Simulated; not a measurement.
The numbers below are computed, except where a source is named.
Species: the thallium ion Tl3+. Configuration: [Kr] 4d10 4f14 5s1 5p6 5d10 6s1 (not the ground configuration). Level of theory: Dirac Kohn-Sham, PBE, spin-unpolarised, spherical densities, finite nucleus; Fermi nuclear charge, rms radius 5.4759 fm (a radial shooting solver on a logarithmic mesh with Libxc functionals).

Normalised radial functions P(r) = r R(r) (large component), r in bohr:

```
   r/bohr * 5p3/2 (the largest magnitude, 1.14, reaches the edge; | marks zero)
0.0009768                             *
 0.001313                             *
  0.00178                             *
 0.002412                             *
 0.003269                             *
 0.004431                             |*
 0.005957                             |*
 0.008073                             | *
  0.01094                             | *
  0.01483                             |   *
  0.01994                             |    *
  0.02702                             |      *
  0.03662                             |      *
  0.04963                             |     *
  0.06726                             | *
  0.09043                        *    |
   0.1226                   *         |
   0.1661                     *       |
   0.2251                             |  *
   0.3026                             |             *
   0.4102                             |           *
   0.5559                       *     |
   0.7534     *                       |
    1.021  *                          |
    1.373           *                 |
     1.86                      *      |
    2.521                           * |
    3.417                             *
    4.594                             *
    6.226                             *
    8.438                             *
```

5p3/2: eigenvalue -106.06 eV, 3 radial nodes at r = 0.0730, 0.209, 0.507 bohr, <r> = 1.02 bohr, 90 % of the charge inside 1.47 bohr.

Timing: the run behind this needed 0.14 s on one thread (processor not recorded).
